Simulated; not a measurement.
The nobelium ion No2+ inside a hard spherical wall (all orbitals vanish at R), configuration held at [Rn] 5f14 and not refilled when levels cross. All-electron calculation, scalar-relativistic Kohn-Sham, PBE, spin-polarised, spherical densities, point nucleus. Program: a radial shooting solver on a logarithmic mesh with Libxc functionals. Eigenvalues in eV for spin up, with the zero of energy where the potential of the charges vanishes at infinity; a dash marks a level that is unbound or too diffuse for the functional's potential to be trusted. A positive occupied level is held by the wall or, in an anion where self-interaction has pushed it up, behind a barrier. The pressure on the wall is -dE/dV.

R (bohr),E (hartree),kinetic (hartree),e(5d),e(6s),e(6p),e(5f),"e(7s, empty)","e(6d, empty)",pressure (GPa)
free,-36591.7646,45545.780,-161.63,-79.257,-40.755,-20.928,-16.158,-12.900,0
20,-36591.7646,45545.780,-161.63,-79.257,-40.755,-20.928,-16.158,-12.900,< 0.0001
15,-36591.7646,45545.780,-161.63,-79.257,-40.755,-20.928,-16.158,-12.900,< 0.0001
7,-36591.7646,45545.780,-161.63,-79.254,-40.752,-20.925,-16.079,-12.847,0.00412
6,-36591.7643,45545.784,-161.61,-79.237,-40.738,-20.906,-15.799,-12.690,0.0560
3.5,-36591.6001,45547.070,-158.87,-77.014,-38.562,-18.374,-3.248,-6.538,80.5
2.5,-36589.4464,45559.616,-144.36,-65.303,-24.451,-4.751,47.320,18.175,2390

Time and hardware: 7 timed runs behind this took 0.42 to 0.47 s of wall time each (median 0.46 s), on one thread (processor not recorded).
